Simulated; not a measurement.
Kinetic energies: the exact non-interacting value of the Kohn-Sham orbitals and orbital-free approximations, as 100 (|E| - |E exact|)/|E exact|, negative where the magnitude is too small. Species: Rf2+ [Rn] 5f14 7s2; Li [He] 2s1. Method: non-relativistic Kohn-Sham, r2SCAN, spin-polarised, spherical densities, point nucleus; meta-GGA in the generalised Kohn-Sham scheme; computed with a radial shooting solver on a logarithmic mesh with Libxc functionals. Every spin shell is full or empty, so the densities are truly spherical. Functionals are evaluated on that one density, not self-consistently.

functional          Rf2+       Li
exact (hartree)  34335.2  7.43996
Thomas-Fermi       -4.22   -10.08
TF + vW/5          +2.26    +9.39
APBEK              +0.06    +0.44
revAPBEK           +0.18    +1.31
Perdew 92          -0.62    +0.76
Thakkar            -0.83    +0.76
Pearson            -0.75    -3.92
LKT               +14.44   +57.95
Ernzerhof          -0.44    +3.59

Cost: of two timed runs behind this, the shorter took 0.18 s of wall time and the longer 0.5 s, on one thread (processor not recorded).
